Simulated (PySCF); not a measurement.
Species: MoCp(NO)2Cl, C5H5ClMoN2O2 (singlet state).
Bonds: Mo1–C2, Mo1–C3, Mo1–C4, Mo1–C5, Mo1–C6, Mo1–N12, Mo1–N14, Mo1–Cl16, C2–C3, C2–C6, C3–C4, C4–C5, C5–C6, N12–O13, N14–O15. Hydrogens: H7 on C2; H8 on C3; H9 on C4; H10 on C5; H11 on C6.

Computed by this run: PBE0-D3(BJ)/def2-SVP geometry optimisation, gas phase, def2 core potentials past Kr (PySCF); density fitting, grid level 1; the optimiser is geomeTRIC in internal coordinates, started from a GFN2-xTB structure with every atom displaced at random (about 0.03 Å).

Step 0: E = -26687.3682 eV
```
atom  x, y, z in Å  |  force x, y, z in eV/Å
Mo1     0.0486   -0.1042   -0.8785   -3.666   2.373   0.519
C2     -1.2818    0.0765    1.0755    0.996   0.310   0.585
C3     -0.2987    1.0614    1.1229    4.845   0.276   0.690
C4      1.1087    0.4005    1.1464   -8.162  -2.119  -0.982
C5      0.7420   -1.0226    1.0668    1.656   1.157   1.599
C6     -0.6595   -1.1644    1.0645   -0.142  -2.146   0.854
H7     -2.2934    0.2693    1.2354   -2.018   0.200  -0.173
H8     -0.3378    2.1398    1.3362   -0.571  -0.268  -0.516
H9      1.9640    0.8646    1.4265    3.124   1.473   0.411
H10     1.4738   -1.7926    1.2928   -0.058  -0.408  -0.420
H11    -1.1904   -2.1382    1.1705    0.425   0.704  -0.511
N12     1.4168   -0.0434   -1.9242   -1.240  -0.347   0.855
O13     2.2904    0.0392   -2.6180    4.236   0.369  -3.045
N14    -0.7665    1.1957   -1.9335    1.616  -1.921   1.080
O15    -1.1581    2.0293   -2.6040   -0.806   1.333  -0.635
Cl16   -1.0925   -1.8448   -1.9128   -0.234  -0.988  -0.313
```

Step 1: E = -26688.5258 eV
```
atom  x, y, z in Å  |  force x, y, z in eV/Å
Mo1     0.0162   -0.0921   -0.8924   -0.173   0.442  -1.446
C2     -1.2772    0.0898    1.1271   -0.630   0.129   0.181
C3     -0.2654    1.0786    1.1263    1.547  -0.762   0.298
C4      0.9909    0.3746    1.1303   -0.352   0.355   0.572
C5      0.7382   -1.0385    1.1159    0.170   0.573   0.736
C6     -0.6674   -1.1857    1.1171    0.015  -0.278   0.397
H7     -2.3407    0.2947    1.2603   -0.012  -0.143  -0.370
H8     -0.3084    2.1570    1.2747   -0.406  -0.005  -0.306
H9      1.9286    0.8755    1.3672    0.238  -0.139  -0.479
H10     1.4820   -1.8164    1.2936   -0.081  -0.028  -0.342
H11    -1.1847   -2.1392    1.1767   -0.140  -0.040  -0.284
N12     1.4867   -0.0259   -1.9923   -0.893  -0.203   0.805
O13     2.4219    0.0561   -2.6606    0.322   0.100  -0.114
N14    -0.7581    1.1930   -1.9124    0.561  -0.527   0.241
O15    -1.1875    2.0728   -2.5179   -0.356   0.497  -0.113
Cl16   -1.1095   -1.9282   -1.9472    0.189   0.028   0.224
```

Question: Estimate the geometry and energy of step 2. (The exact step hangs on the optimiser's Hessian estimate; all steps are aligned on step 1, rigid shifts and turns removed.)

Answer: E = -26688.7033 eV, largest force 0.869 eV/Å
```
atom  x, y, z in Å  |  force x, y, z in eV/Å
Mo1     0.0051   -0.0893   -0.8943   -0.138  -0.252  -0.820
C2     -1.2905    0.0891    1.1225    0.094   0.005   0.091
C3     -0.2347    1.0512    1.1174   -0.186   0.391   0.207
C4      1.0020    0.3790    1.1224    0.531  -0.020   0.612
C5      0.7344   -1.0211    1.1465   -0.031  -0.219   0.340
C6     -0.6767   -1.1902    1.1369    0.223   0.163   0.247
H7     -2.3640    0.2963    1.1958    0.241  -0.053  -0.232
H8     -0.3053    2.1319    1.2116   -0.298   0.107  -0.220
H9      1.9721    0.8729    1.2762   -0.224  -0.264  -0.342
H10     1.4769   -1.8053    1.2830   -0.019  -0.084  -0.252
H11    -1.1981   -2.1425    1.1545   -0.045  -0.089  -0.160
N12     1.4806   -0.0285   -1.9628   -0.092  -0.061   0.219
O13     2.4443    0.0648   -2.5996   -0.137   0.033   0.190
N14    -0.7587    1.1996   -1.8907    0.045   0.176  -0.051
O15    -1.2208    2.1065   -2.4404   -0.100   0.114   0.026
Cl16   -1.1008   -1.9484   -1.9125    0.139   0.055   0.146
```

The energy changes by -0.1775 eV. The first-order estimate −F·Δx gives -0.2824 eV and the mean of the old and new forces, exact on a quadratic surface, -0.1764 eV. The step makes an angle of 65° with the force vector and moves no atom by more than 0.101 Å.

The cost below is that of the whole optimisation. The run took 4.0 min wall on Intel Xeon 6975P-C, one thread, no GPU (shared host), and the process peaked at 0.98 GiB of memory.
